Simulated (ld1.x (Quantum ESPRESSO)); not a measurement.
## Po (Z = 84): TM pseudisation with Wu–Cohen, fully relativistic reference atom.

| Property | Result |
| --- | --- |
| Element | polonium (Po) |
| Generator | ld1.x (Quantum ESPRESSO) 7.5 |
| Type | norm-conserving Troullier–Martins (Kleinman–Bylander form) |
| Functional | Wu–Cohen |
| Relativity | fully relativistic |
| Frozen core | [Xe] 4f14 5d10 |
| Valence charge | 6 |
| Reference configuration | 6s2 6p1 (charge +3) |
| Partial waves | 6s (bound): rc 1.55 bohr; 6p (bound): rc 2.25 bohr; 6d channel at -0.1 Ry: rc 2.15 bohr |
| Local potential | all-electron potential smoothed inside 1.20 bohr (lloc = -2) |
| Core correction | Bessel-smoothed model core inside 1.50 bohr |

Open shells are filled in proportion to 2j + 1 (rel_dist='average').

Poles of the logarithmic derivatives, all-electron (AE) and pseudo (PS). Narrow ghost or core levels that the grid stepped over were put in at their known energies. s: poles at -2.0 (AE) and -2.0 (PS) Ry. p1/2: poles at -0.6 (AE) and -2.6, -0.5 (PS) Ry. p3/2: poles at 0.3 (AE) and -4.0, 0.3 (PS) Ry. d3/2: poles at -4.6, 3.0 (AE) and 0.2, 4.0 (PS) Ry. d5/2: poles at -4.3, 3.2 (AE) and 4.4 (PS) Ry. Test radius 2.46 bohr.

* Cutoffs needed: 50 Ry and 100 Ry (the cutoffs (Ry, on a coarse ladder) from which the occupation-weighted sum of valence levels, in a spherical-Bessel basis at the reference potential, stays within 10 and 1 mRy of its value at 400 Ry)
* Ghost test: ghost states, extra bound levels that the all-electron valence spectrum of the same l lacks: s at -119.7 eV, p3/2 at -55.0 eV, p1/2 at -35.1 eV; a true bound ghost makes a file unfit for plane-wave use (spherical-Bessel basis up to 400 Ry, 20 bohr box)
* Configuration tests: 6 of 7 tests not solved or not reliable; not counted: 6s2 6p4.3 (solver errors, printed error -214 eV); 6s0 6p6 (solver errors, printed error -155 eV); 6s2 6p4 (solver errors, printed error -7.1 eV); 3 more

Timing: the run behind this took 2.9 s of wall time on one thread (processor not recorded).
